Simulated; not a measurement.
Fl, 114 electrons, occupied as [Rn] 5f14 6d10 7s2 7p1.5 7d0.5 (fractional occupations, a model configuration).

Method: scalar-relativistic Kohn-Sham, AM05, spin-unpolarised, spherical densities, point nucleus; computed with a radial shooting solver on a logarithmic mesh with Libxc functionals.

Energy parts (hartree):
total: -49413.6414
kinetic: 68165.6598
electron-nucleus: -134296.7385
Hartree: 17405.2817
exchange-correlation: -687.8444

Orbitals (lengths in bohr, moments of r in powers of bohr; <r^-3> diverges for s and p1/2; r(max) is where P^2 peaks):
\begin{tabular}{lrrrrrr}
orbital & occ. & eigenvalue (hartree) & <r^2> & <1/r> & r(max) & <r^-3> \\ \hline
1s & 2 & -7488.615 & 0.0001292 & 203.4 & 0.004914 & - \\
2s & 2 & -1539.817 & 0.001879 & 47.70 & 0.03275 & - \\
2p & 6 & -1128.798 & 0.002036 & 32.15 & 0.03109 & 127100 \\
3s & 2 & -414.2523 & 0.01234 & 16.75 & 0.09550 & - \\
3p & 6 & -305.2126 & 0.01527 & 12.59 & 0.1055 & 33730 \\
3d & 10 & -243.9968 & 0.01311 & 11.29 & 0.08760 & 2864 \\
4s & 2 & -119.4958 & 0.05516 & 7.268 & 0.2122 & - \\
4p & 6 & -84.37214 & 0.07169 & 5.737 & 0.2408 & 9872 \\
4d & 10 & -61.11554 & 0.07741 & 5.119 & 0.2438 & 792.3 \\
4f & 14 & -39.83667 & 0.06961 & 4.753 & 0.2048 & 186.0 \\
5s & 2 & -31.72450 & 0.2111 & 3.442 & 0.4218 & - \\
5p & 6 & -19.98977 & 0.2900 & 2.752 & 0.4889 & 2871 \\
5d & 10 & -11.45663 & 0.3705 & 2.352 & 0.5372 & 204.5 \\
6s & 2 & -6.15530 & 0.8560 & 1.578 & 0.8294 & - \\
5f & 14 & -3.69451 & 0.5246 & 1.925 & 0.5887 & 35.85 \\
6p & 6 & -2.93428 & 1.366 & 1.196 & 1.015 & 602.2 \\
6d & 10 & -0.71484 & 2.731 & 0.8400 & 1.295 & 26.36 \\
7s & 2 & -0.66521 & 5.097 & 0.6023 & 1.865 & - \\
7p & 1.5 & -0.18191 & 13.18 & 0.3698 & 2.759 & 46.65 \\
7d & 0.5 & -0.01659 & 231.3 & 0.08205 & 13.55 & 0.04924 \\
\end{tabular}

The highest occupied level is 7d at -0.451 eV. Summed over all electrons, <r^2> = 198.6 bohr^2, which gives a Langevin (diamagnetic) susceptibility term of -157 x 10^-6 cm^3/mol.

Run on one thread of a shared host, so times are rough (Intel(R) Xeon(R) Platinum 8259CL CPU @ 2.50GHz): 1.2 s of CPU time, 1.2 s wall, 54 iterations on 2728 mesh points.
